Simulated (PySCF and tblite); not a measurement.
The numbers below are computed, except where a source is named.
5 regioisomers of C₅H₆GeN₂:

```json
{"isomer": "A", "SMILES": "[N:1]#[C:2][c:3]1[cH:4][cH:5][nH:6][c:7]1[GeH3:8]"}
{"isomer": "B", "SMILES": "[N:1]#[C:2][c:3]1[cH:4][nH:5][c:6]([GeH3:7])[cH:8]1"}
{"isomer": "C", "SMILES": "[N:1]#[C:2][c:3]1[cH:4][nH:5][cH:6][c:7]1[GeH3:8]"}
{"isomer": "D", "SMILES": "[N:1]#[C:2][c:3]1[cH:4][c:5]([GeH3:6])[cH:7][nH:8]1"}
{"isomer": "E", "SMILES": "[N:1]#[C:2][c:3]1[nH:4][cH:5][cH:6][c:7]1[GeH3:8]"}
```

Each isomer is a Boltzmann average at 298.15 K over at most 3 conformers: GFN2-xTB geometries, energies PBE0/pcSseg-1 (D3(BJ) added where defined), GFN2-xTB thermal terms. Programs: PySCF with density fitting and tblite.

Problem. Rank the isomers by free energy at 298.15 K.

Solution. 
```json
{"isomer": "A", "ΔG (kcal/mol)": "0.0", "ΔE, lowest conformer": "0.1", "conformers": "1", "largest weight %": "100", "rms dipole (D)": "6.08"}
{"isomer": "C", "ΔG (kcal/mol)": "0.4", "ΔE, lowest conformer": "0.0", "conformers": "1", "largest weight %": "100", "rms dipole (D)": "6.49"}
{"isomer": "B", "ΔG (kcal/mol)": "1.1", "ΔE, lowest conformer": "0.8", "conformers": "1", "largest weight %": "100", "rms dipole (D)": "6.08"}
{"isomer": "E", "ΔG (kcal/mol)": "1.6", "ΔE, lowest conformer": "1.7", "conformers": "1", "largest weight %": "100", "rms dipole (D)": "4.57"}
{"isomer": "D", "ΔG (kcal/mol)": "1.8", "ΔE, lowest conformer": "1.9", "conformers": "1", "largest weight %": "100", "rms dipole (D)": "4.15"}
```

At least one structure keeps an imaginary mode at the tight-binding level.

Time and hardware: the calculation behind this (14 atoms in its input) took 3.1 min (wall time) on one thread of Arm Neoverse V1, with a peak memory of 0.99 GiB. The host was shared, so the time is rough.
